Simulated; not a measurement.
The numbers below are computed, except where a source is named.
All-electron atom: Fm2+ in [Rn] 5f12. Code: a radial shooting solver on a logarithmic mesh with Libxc functionals. Model: scalar-relativistic Kohn-Sham, LDA (Slater exchange, VWN5 correlation), spin-polarised, spherical densities, finite nucleus; open shells are filled with parallel spins first (spin-orbit coupling, left out, can overturn this in heavy ions); Fermi nuclear charge, rms radius 5.89 fm (estimated from 0.836 A^(1/3) + 0.57 fm); hard spherical wall at 20 bohr.

Radial electron density D(r) = 4 pi r^2 rho(r):

```
   r/bohr * D(r) (the largest magnitude, 201, reaches the edge; | marks zero)
 0.001515 |              *
 0.001764 |                 *
  0.00207 |                    *
 0.002429 |                       *
 0.002828 |                          *
 0.003318 |                              *
 0.003863 |                                 *
 0.004533 |                                    *
  0.00532 |                                      *
 0.006193 |                                       *
 0.007268 |                                        *
 0.008529 |                                       *
 0.009929 |                                      *
  0.01165 |                                    *
  0.01367 |                                   *
  0.01592 |                                  *
  0.01868 |                                    *
  0.02192 |                                        *
  0.02552 |                                             *
  0.02995 |                                                   *
  0.03515 |                                                      *
  0.04091 |                                                      *
  0.04801 |                                                  *
  0.05634 |                                             *
  0.06559 |                                           *
  0.07698 |                                             *
  0.08961 |                                                  *
   0.1052 |                                                     *
   0.1234 |                                                  *
   0.1437 |                                          *
   0.1686 |                                   *
   0.1978 |                                  *
   0.2303 |                                      *
   0.2703 |                                       *
   0.3172 |                                *
   0.3693 |                       *
   0.4333 |                *
   0.5085 |             *
    0.592 |             *
   0.6947 |            *
   0.8152 |         *
   0.9491 |       *
    1.114 |     *
    1.307 |   *
    1.522 |  *
    1.786 | *
    2.079 |*
    2.439 *
    2.863 *
    3.333 *
    3.911 *
    4.589 *
    5.343 *
     6.27 *
```

D(r) has 5 maxima, at r = 0.00715, 0.0375, 0.106, 0.256, 0.555 bohr, and minima at 0.0151, 0.0661, 0.184, 0.542 bohr, inside which lie 1.81, 10.73, 30.25, 64.47 electrons.

Run time: the run behind this took 0.3 s of wall time on one thread (processor not recorded).
